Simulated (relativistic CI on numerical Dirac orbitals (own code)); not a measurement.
**What each ingredient does to the levels of Db⁷⁷⁺**

Base calculation: Dirac-Coulomb-Breit CI, separate exchange-only KLI orbitals for each configuration, model QED (radiative potential, 1s self-energy scaled to tabulated hydrogen-like ionisation energies), unscaled Slater integrals.

Configurations in the expansion (outside the closed core [Ne]): 3s2 3p6 3d10, 3s2 3p6 3d9 4s, 3s2 3p6 3d9 4p, 3s2 3p6 3d9 4d, 3s2 3p5 3d10 4s, 3s2 3p6 3d9 4f, 3s2 3p6 3d8 4s2, 3s2 3p5 3d10 4p, 3s2 3p6 3d8 4s 4p, 3s2 3p5 3d10 4d, 3s2 3p6 3d8 4s 4d, 3s2 3p6 3d9 5s, 3s2 3p6 3d8 4p2, 3s2 3p5 3d9 4s2, 3s2 3p5 3d10 4f, 3s2 3p6 3d9 5p, 3s 3p6 3d10 4s, 3s2 3p6 3d8 4p 4d, 3s2 3p6 3d9 5d, 3s2 3p5 3d9 4s 4p, 3s2 3p6 3d9 5f, 3s2 3p6 3d9 5g, 3s2 3p6 3d8 4d2, 3s 3p6 3d10 4p, 3s2 3p5 3d9 4s 4d, 3s2 3p5 3d9 4p2, 3s2 3p4 3d10 4s2, 3s2 3p6 3d9 6s, 3s 3p6 3d9 4s2, 3s2 3p5 3d10 5s, 3s2 3p5 3d9 4p 4d, 3s2 3p6 3d9 6p, 3s 3p6 3d10 4d, 3s2 3p6 3d9 6d, 3s2 3p4 3d10 4s 4p, 3s2 3p5 3d10 5p. Levels of other configurations are missing.

Variants: (1) valence Slater integrals scaled by 0.9; (2) non-relativistic limit. Shifts of the energy above 3s2 3p6 3d10 1S_0, in eV, for the lowest level and the first level of each name with at least 55 % of one term (blank where a level changes its place among those of its configuration and J or its character, or is not in the variant):

| Level | Base | Δ(1) | Δ(2) |
| --- | --- | --- | --- |
| 3s2 3p6 3d10 1S_0 | 0.00 | 0.00 | 0.00 |
| 3s2 3p6 3d9 4s 3D_3 | 3536.11 | -0.04 | +957.29 |
| 3s2 3p6 3d9 4s 1D_2 | 3539.60 | -0.36 |  |
| 3s2 3p6 3d9 4s 3D_1 | 3888.24 | -0.08 | +605.16 |
| 3s2 3p6 3d9 4s 3D_2 | 3890.07 | -0.32 |  |
| 3s2 3p6 3d9 4p 3F°_2 | 4071.87 | +0.10 | +557.29 |
| 3s2 3p6 3d9 4p 3F°_4 | 4401.41 | +0.07 | +227.74 |
| 3s2 3p6 3d9 4p 1P°_1 | 4404.43 | +0.11 | +233.73 |
| 3s2 3p6 3d9 4p 3D°_3 | 4410.07 | -0.76 |  |
| 3s2 3p5 3d10 4s 3P°_2 | 4515.01 | -0.52 | +546.07 |
| 3s2 3p5 3d10 4s 1P°_1 | 4521.53 | -1.19 |  |
| 3s2 3p6 3d9 4p 3P°_0 | 4749.20 | +0.58 | -125.96 |
| 3s2 3p6 3d9 4d 1P_1 | 4780.47 | +0.64 | +77.37 |
| 3s2 3p6 3d9 4d 3G_5 | 4782.91 | +0.30 | +74.05 |
| 3s2 3p6 3d9 4d 3D_3 | 4790.10 | -0.31 | +70.43 |
| 3s2 3p6 3d9 4d 3F_4 | 4793.11 | -0.64 |  |
| 3s2 3p6 3d9 4d 3P_0 | 4836.56 | -3.66 | +21.35 |
| 3s2 3p6 3d9 4d 3G_3 | 5005.69 | +0.17 |  |
| 3s2 3p6 3d9 4d 3F_2 | 5016.06 | -0.79 | -148.70 |
| 3s2 3p6 3d9 4f 3P°_0 | 5028.89 | +1.72 | +71.69 |
| 3s2 3p6 3d9 4f 3P°_1 | 5035.34 | +1.07 | +65.25 |
| 3s2 3p6 3d9 4d 1S_0 | 5062.26 | -6.11 | -110.15 |

At this charge energies of transitions that change n are usually good to better than 1 %, and those within a shell (Δn = 0) to a few per cent.

Ionisation energy from the two ground configurations alone: base 10421.4 eV. The NIST ASD value (theoretical) is 10420 eV.

LS names give the leading component of a level, which can be under half, so a name can repeat, a term be missing and a line seem to break the LS rules.

Run times: 3 timed runs behind this took 1.3 to 3.5 s of wall time each, on one thread (processor not recorded).
